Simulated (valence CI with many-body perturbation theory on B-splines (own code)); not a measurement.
# At LXXIX: calculated level list

Computed by relativistic CI+MBPT: five valence electrons over a frozen Dirac-Fock core [He], a basis of 9 s, 9 p, 8 d, 6 f, 3 g, 1 h functions for each j, with the one-electron correlation potential Σ1, the two-electron term Σ2, the three-electron term Σ3, Breit, model QED; selected CI, second order for the rest (own B-spline code, finite nucleus).

No measured spectrum was set against this ion. As an estimate, large intervals hold to a few tenths of a per cent, small ones and those within an open d or f shell to about a per cent. Among the levels kept, up to 1200 cm⁻¹ of a level comes from second order outside the variational space, and about a tenth of that is noise between levels of different J, which matters for small intervals.

Levels 46 to 76 of 76, with energies above the lowest level, (2s^2 2p1/2^2 2p3/2) J=3/2. "Leading %" is the weight of the configuration and term that name the level; weights of strongly mixed levels are sums over their largest components and can fall short. In the jj column 3d3/2^4 stands for four electrons in 3d with j = 3/2. Lifetimes count E1, E2, E3, M1 and M2 decay at the calculated energies, and are blank where another channel may lead or the interval is too uncertain; long ones can be off by a factor of two.

| No. | Configuration | Term | J | E (eV) | Leading % | g | Second component | Lifetime | Leading jj |
| --- | --- | --- | --- | --- | --- | --- | --- | --- | --- |
| 46 | 2s2 2p2 3d | 4D | 1/2 | 15357 | 78 | 0.262 | 15 % 2s2 2p2 3d 2P | 1.89 fs | 2s^2 2p1/2 2p3/2 3d3/2 (100 %) |
| 47 | 2s2 2p2 3d | 2G | 7/2 | 15366 | 57 | 0.982 | 25 % 2s2 2p2 3d 2F | 10.7 fs | 2s^2 2p1/2 2p3/2 3d3/2 (100 %) |
| 48 | 2s2 2p2 3d | 2D | 5/2 | 15383 | 38 | 1.103 | 31 % 2s2 2p2 3d 2F | 287 as | 2s^2 2p1/2 2p3/2 3d3/2 (99 %) |
| 49 | 2s2 2p2 3d | 2D | 3/2 | 15389 | 47 | 1.087 | 18 % 2s2 2p2 3d 2P | 281 as | 2s^2 2p1/2 2p3/2 3d3/2 (100 %) |
| 50 | 2s2 2p2 3d | 2P | 1/2 | 15401 | 40 | 1.543 | 31 % 2s2 2p2 3d 4P | 267 as | 2s^2 2p1/2 2p3/2 3d3/2 (100 %) |
| 51 | 2s2 2p2 3d | 4D | 7/2 | 15534 | 46 | 1.290 | 37 % 2s2 2p2 3d 4F | 21.6 fs | 2s^2 2p1/2 2p3/2 3d5/2 (97 %) |
| 52 | 2s2 2p2 3d | 2G | 9/2 | 15555 | 66 | 1.153 | 34 % 2s2 2p2 3d 4F | 2.02 ps | 2s^2 2p1/2 2p3/2 3d5/2 (100 %) |
| 53 | 2s2 2p2 3d | 2P | 3/2 | 15556 | 42 | 1.309 | 24 % 2s2 2p2 3d 4P | 511 as | 2s^2 2p1/2 2p3/2 3d5/2 (98 %) |
| 54 | 2s2 2p2 3d | 2F | 5/2 | 15559 | 44 | 1.118 | 19 % 2s2 2p2 3d 4P | 403 as | 2s^2 2p1/2 2p3/2 3d5/2 (100 %) |
| 55 | 2s2 2p2 3d | 2D | 5/2 | 15576 | 55 | 1.253 | 29 % 2s2 2p2 3d 4P | 266 as | 2s^2 2p1/2 2p3/2 3d5/2 (98 %) |
| 56 | 2s2 2p2 3d | 2F | 7/2 | 15584 | 70 | 1.122 | 14 % 2s2 2p2 3d 4F | 240 as | 2s^2 2p1/2 2p3/2 3d5/2 (97 %) |
| 57 | 2s2 2p2 3d | 2D | 3/2 | 15595 | 57 | 0.957 | 27 % 2s2 2p2 3d 2P | 356 as | 2s^2 2p1/2 2p3/2 3d5/2 (98 %) |
| 58 | 2s2 2p2 3d | 2P | 1/2 | 15600 | 55 | 1.245 | 38 % 2s2 2p2 3d 2S | 341 as | 2s^2 2p1/2 2p3/2 3d5/2 (99 %) |
| 59 | 2s 2p3 3p | 4D | 7/2 | 15617 | 48 | 1.394 | 24 % 2s 2p3 3p 6P | 12.3 fs | 2s 2p1/2^2 2p3/2 3p3/2 (95 %) |
| 60 | 2s 2p3 3p | 2P | 3/2 | 15629 | 32 | 1.465 | 27 % 2s 2p3 3p 4P | 1.73 fs | 2s 2p1/2^2 2p3/2 3p3/2 (97 %) |
| 61 | 2s 2p3 3p | 4P | 5/2 | 15650 | 37 | 1.384 | 21 % 2s 2p3 3p 2D | 1.89 fs | 2s 2p1/2^2 2p3/2 3p3/2 (98 %) |
| 62 | 2s 2p3 3p | 2P | 1/2 | 15655 | 41 | 1.356 | 22 % 2s 2p3 3p 4P | 1.19 fs | 2s 2p1/2^2 2p3/2 3p3/2 (100 %) |
| 63 | 2s 2p3 3p | 2D | 5/2 | 15731 | 34 | 1.251 | 21 % 2s 2p3 3p 4P | 2.23 fs | 2s 2p1/2^2 2p3/2 3p3/2 (99 %) |
| 64 | 2s 2p3 3d | 4D° | 5/2 | 15735 | 30 | 1.214 | 16 % 2s 2p3 3d 6D° | 3.38 fs | 2s 2p1/2^2 2p3/2 3d3/2 (100 %) |
| 65 | 2s 2p3 3d | 4D° | 3/2 | 15742 | 30 | 1.309 | 21 % 2s 2p3 3d 6D° | 1.64 fs | 2s 2p1/2^2 2p3/2 3d3/2 (100 %) |
| 66 | 2s 2p3 3d | 2F° | 7/2 | 15745 | 27 | 1.187 | 22 % 2s 2p3 3d 4F° | 10.9 fs | 2s 2p1/2^2 2p3/2 3d3/2 (99 %) |
| 67 | 2s 2p3 3d | 4P° | 1/2 | 15749 | 47 | 2.152 | 24 % 2s 2p3 3d 6D° | 3.56 fs | 2s 2p1/2^2 2p3/2 3d3/2 (100 %) |
| 68 | 2s 2p3 3p | 2P | 3/2 | 15753 | 38 | 1.217 | 12 % 2s 2p3 3p 4D | 2.55 fs | 2s 2p1/2^2 2p3/2 3p3/2 (99 %) |
| 69 | 2s 2p3 3p | 4P | 1/2 | 15759 | 37 | 1.724 | 26 % 2s 2p3 3p 2P | 11.2 fs | 2s 2p1/2^2 2p3/2 3p3/2 (99 %) |
| 70 | 2s 2p3 3d | 2D° | 3/2 | 15844 | 39 | 0.894 | 23 % 2s 2p3 3d 4F° | 2.55 fs | 2s 2p1/2^2 2p3/2 3d3/2 (98 %) |
| 71 | 2s 2p3 3d | 2F° | 5/2 | 15848 | 38 | 0.914 | 21 % 2s 2p3 3d 4G° | 4.90 fs | 2s 2p1/2^2 2p3/2 3d3/2 (100 %) |
| 72 | 2s 2p3 3d | 4D° | 1/2 | 15860 | 45 | 0.596 | 32 % 2s 2p3 3d 2P° | 1.72 fs | 2s 2p1/2^2 2p3/2 3d3/2 (99 %) |
| 73 | 2s 2p3 3d | 4F° | 9/2 | 15920 | 52 | 1.308 | 25 % 2s 2p3 3d 6D° | 2.12 ps | 2s 2p1/2^2 2p3/2 3d5/2 (100 %) |
| 74 | 2s 2p3 3d | 4D° | 5/2 | 15949 | 29 | 1.308 | 20 % 2s 2p3 3d 2D° | 435 as | 2s 2p1/2^2 2p3/2 3d5/2 (100 %) |
| 75 | 2s 2p3 3d | 4D° | 7/2 | 15955 | 41 | 1.278 | 19 % 2s 2p3 3d 2F° | 280 as | 2s 2p1/2^2 2p3/2 3d5/2 (99 %) |
| 76 | 2s 2p3 3d | 2D° | 3/2 | 15967 | 33 | 1.169 | 20 % 2s 2p3 3d 4D° | 425 as | 2s 2p1/2^2 2p3/2 3d5/2 (98 %) |

The run behind this took 2.8 min of wall time on one thread of Arm Neoverse V1. The host was shared, so the time is rough.
